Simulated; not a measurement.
Reactions of FHOSn (`[OH][Sn][F]`).

Program: an electronic-structure code. Geometries: PBE0-D4/def2-TZVP. ΔE: electronic, gas phase. CBS: MP2 limit from def2 TZ/QZ plus the TZ coupled-cluster correction, frozen cores. This one scheme is used for every species. DFT in def2-TZVPP. def2 core potentials past Kr. For Br, Ga, Mg, Sn, Ti outer-core shells are correlated without core-valence functions, which leaves a few kJ/mol of doubt a bond. Scalar relativity is left out up to krypton. One conformer a species, not always the lowest.

| reaction | CCSD(T)/CBS(def2) (kJ/mol) |
| --- | --- |
| `[OH][Sn][F]` + `ClBBr` → `[F][Sn][Br]` + `OBCl` | -142 |
| `[OH][Sn][F]` + `F[B-]1(Cl)OC(C(F)(F)F)=CC(C(F)(F)F)=[O+]1` → `[OH][Sn-]1[O]C(C(F)(F)F)=CC(C(F)(F)F)=[O+]1` + `FB(F)Cl` | -51 |
| `[OH][Sn][F]` + `C[CH2][Mg][Br]` → `C[CH2][Sn][OH]` + `[F][Mg][Br]` | -56 |
| `[OH][Sn][F]` + `C[CH2][Ga]([F])[F]` → `C[CH2][Sn][F]` + `[OH][Ga]([F])[F]` | 67 |
| `[OH][Sn][F]` + HBr → `[F][Sn][Br]` + H₂O | ? |
| `[OH][Sn][F]` + `CNC` → `C[N](C)[Sn][F]` + H₂O | 7 |
| `[OH][Sn][F]` + `CC1=CC(C)=[O+][Ti-]([CH3])([CH3])([CH3])[O]1` → `CC1=CC(C)=[O+][Sn-]([OH])[O]1` + `[CH3][Ti]([CH3])([CH3])[F]` | -33 |
| `[OH][Sn][F]` + CH₃OH → `C[O][Sn][OH]` + H–F | ? |
| `[OH][Sn][F]` + NH₃ → `[NH2][Sn][F]` + H₂O | 21 |
| `[OH][Sn][F]` + `O[SiH2]N[SiH3]` → `[OH][Sn][OH]` + `F[SiH2]N[SiH3]` | ? |

**Question.** Fill in the missing values. (Best estimate.)

**Answer.** The calculation gave: `[OH][Sn][F]` + HBr → `[F][Sn][Br]` + H₂O: -81.4 kJ/mol; `[OH][Sn][F]` + CH₃OH → `C[O][Sn][OH]` + H–F: +31.8 kJ/mol; `[OH][Sn][F]` + `O[SiH2]N[SiH3]` → `[OH][Sn][OH]` + `F[SiH2]N[SiH3]`: -15.8 kJ/mol.

Largest T1 diagnostic: 0.020, for `CC1=CC(C)=[O+][Ti-]([CH3])([CH3])([CH3])[O]1`.

Wall times of runs on species here (2 to 27 atoms): PBE0-D4/def2-TZVPP single point (28 runs), 0.15 to 18 s each on 2 to 11 threads, plus one NVIDIA H100 GPU for 4 of the runs; PBE0-D4/def2-TZVP vibrational analysis (23 runs), 0.8 s to 3.2 min each on 2 to 8 threads, plus one NVIDIA H100 GPU for 2 of the runs. They ran on various AMD EPYC, Arm Neoverse and Intel Xeon processors (where recorded). Some hosts and some GPUs were shared, and the program was a development build.
